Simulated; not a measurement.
All-electron atom: Al3+ in [He] 2s2 2p5 3p1 (not the ground configuration). Method: Dirac Kohn-Sham, PBE, spin-unpolarised, spherical densities, finite nucleus; open shells fill j = l - 1/2 first; Fermi nuclear charge, rms radius 3.061 fm; computed with a radial shooting solver on a logarithmic mesh with Libxc functionals.

Unscreened Slater integrals over Kohn-Sham orbitals (hartree). Large and small components are both included. Empty in this configuration: 3s1/2.

\begin{tabular}{lr}
integral & value \\ \hline
F0(3p1/2,3p1/2) & 0.42805 \\
F0(3p1/2,2p3/2) & 0.57693 \\
G2(3p1/2,2p3/2) & 0.045337 \\
F0(3p1/2,2p1/2) & 0.57717 \\
G0(3p1/2,2p1/2) & 0.045728 \\
F0(3p1/2,2s1/2) & 0.57067 \\
G1(3p1/2,2s1/2) & 0.035778 \\
F0(3p1/2,3s1/2) & 0.44680 \\
G1(3p1/2,3s1/2) & 0.29938 \\
F0(2p3/2,2p3/2) & 1.6119 \\
F2(2p3/2,2p3/2) & 0.74280 \\
F0(2p3/2,2p1/2) & 1.6146 \\
G2(2p3/2,2p1/2) & 0.74312 \\
F0(2p3/2,2s1/2) & 1.5426 \\
G1(2p3/2,2s1/2) & 0.92148 \\
F0(2p3/2,3s1/2) & 0.61807 \\
G1(2p3/2,3s1/2) & 0.050758 \\
F0(2p1/2,2p1/2) & 1.6174 \\
F0(2p1/2,2s1/2) & 1.5448 \\
G1(2p1/2,2s1/2) & 0.92149 \\
F0(2p1/2,3s1/2) & 0.61829 \\
G1(2p1/2,3s1/2) & 0.050728 \\
F0(2s1/2,2s1/2) & 1.4975 \\
F0(2s1/2,3s1/2) & 0.61343 \\
G0(2s1/2,3s1/2) & 0.040268 \\
F0(3s1/2,3s1/2) & 0.46875 \\
\end{tabular}

Timing: the run behind this took 0.09 s (wall time) on one thread (processor not recorded).
